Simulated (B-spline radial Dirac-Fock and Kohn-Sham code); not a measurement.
Magnetic form factor of the 4f shell of Cf⁴³⁺

System: Cf⁴³⁺, configuration 1s2 2s2 2p6 3s2 3p6 3d10 4s2 4p6 4d10 4f9.

Method: relativistic Hartree-Fock (Dirac-Fock) wave functions, averaged over the configuration. Computed with a radial B-spline solver. ⟨j_K⟩ is the integral of the 4f radial density with the spherical Bessel function j_K(4πsr), s = sin θ/λ.

Hund's rules give S = 5/2, L = 5, J = 15/2 for 4f9, so g = 1.333, and the dipole approximation is F = ⟨j0⟩ + C₂⟨j2⟩ with C₂ = (2 − g)/g = 0.500.

| s (Å⁻¹) | ⟨j0⟩ | ⟨j2⟩ | ⟨j4⟩ | ⟨j6⟩ | F (dipole) |
| --- | --- | --- | --- | --- | --- |
| 0 | 1.0000 | 0.0000 | 0.0000 | 0.0000 | 1.0000 |
| 0.05 | 0.9983 | 0.0007 | 0.0000 | 0.0000 | 0.9986 |
| 0.1 | 0.9930 | 0.0028 | 0.0000 | 0.0000 | 0.9944 |
| 0.15 | 0.9844 | 0.0062 | 0.0000 | 0.0000 | 0.9875 |
| 0.2 | 0.9725 | 0.0110 | 0.0000 | 0.0000 | 0.9779 |
| 0.25 | 0.9573 | 0.0169 | 0.0001 | 0.0000 | 0.9657 |
| 0.3 | 0.9390 | 0.0241 | 0.0002 | 0.0000 | 0.9511 |
| 0.35 | 0.9179 | 0.0323 | 0.0004 | 0.0000 | 0.9340 |
| 0.4 | 0.8941 | 0.0414 | 0.0007 | 0.0000 | 0.9148 |
| 0.45 | 0.8679 | 0.0513 | 0.0011 | 0.0000 | 0.8935 |
| 0.5 | 0.8394 | 0.0620 | 0.0017 | 0.0000 | 0.8703 |
| 0.6 | 0.7768 | 0.0847 | 0.0033 | 0.0001 | 0.8191 |
| 0.7 | 0.7085 | 0.1085 | 0.0058 | 0.0002 | 0.7627 |
| 0.8 | 0.6366 | 0.1322 | 0.0092 | 0.0004 | 0.7027 |
| 0.9 | 0.5633 | 0.1548 | 0.0137 | 0.0008 | 0.6407 |
| 1 | 0.4906 | 0.1754 | 0.0193 | 0.0013 | 0.5783 |
| 1.1 | 0.4200 | 0.1932 | 0.0259 | 0.0022 | 0.5166 |
| 1.2 | 0.3531 | 0.2078 | 0.0334 | 0.0033 | 0.4570 |
| 1.4 | 0.2340 | 0.2261 | 0.0503 | 0.0068 | 0.3471 |
| 1.6 | 0.1383 | 0.2300 | 0.0682 | 0.0119 | 0.2533 |

Radial moments of the shell: ⟨r²⟩ = 0.09471, ⟨r⁴⟩ = 0.01443, ⟨r⁶⟩ = 0.003242 in powers of bohr.
